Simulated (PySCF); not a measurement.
C2H4ClFSi2, SMILES [SiH2](C#C[SiH2]F)Cl.

The structure is a stationary point at PBE-D3(BJ)/def2-SVP. This is a generated structure with no PubChem entry under its InChIKey; it may be hypothetical.

These are PBE-D3(BJ)/def2-SVP run with PySCF values and carry that method's errors.

Frequencies are harmonic and unscaled.

A small imaginary wavenumber (i) marks a very flat motion, where grid noise or a shallow saddle decides the sign.

Computed normal modes with their intensities:
| mode | ν (cm⁻¹) | IR (km/mol) | moving atoms (share of kinetic energy) |
|---|---|---|---|
| 1 | 11i | 2.1 | F 42 %, Si 20 %, Cl 16 %, H 14 % |
| 2 | 52 | 1.4 | C 31 %, Cl 30 %, F 17 %, Si 17 % |
| 3 | 100 | 2.1 | C 62 %, H 24 %, Si 13 % |
| 4 | 121 | 0.1 | F 43 %, Cl 29 %, Si 14 %, C 13 % |
| 5 | 289 | 0.3 | C 76 %, H 23 % |
| 6 | 293 | 28.5 | C 56 %, Si 18 %, F 17 % |
| 7 | 359 | 0.8 | C 48 %, Si 35 % |
| 8 | 456 | 1.6 | Si 53 %, C 40 % |
| 9 | 547 | 66.0 | Si 52 %, Cl 42 % |
| 10 | 586 | 50.1 | H 71 %, Si 18 %, C 10 % |
| 11 | 635 | 71.1 | H 65 %, Si 18 %, C 15 % |
| 12 | 691 | 0.1 | H 93 % |
| 13 | 711 | 9.8 | H 92 % |
| 14 | 798 | 229.3 | C 68 %, Si 25 % |
| 15 | 837 | 415.3 | H 86 %, Si 8 % |
| 16 | 846 | 100.5 | H 41 %, F 38 %, Si 18 % |
| 17 | 898 | 234.3 | H 81 %, Si 13 % |
| 18 | 913 | 34.4 | H 95 % |
| 19 | 934 | 208.8 | H 66 %, Si 24 %, F 9 % |
| 20 | 2159 | 0.9 | C 99 % |
| 21 | 2195 | 90.6 | H 98 % |
| 22 | 2202 | 72.6 | H 95 % |
| 23 | 2204 | 61.7 | H 98 % |
| 24 | 2210 | 109.3 | H 95 % |
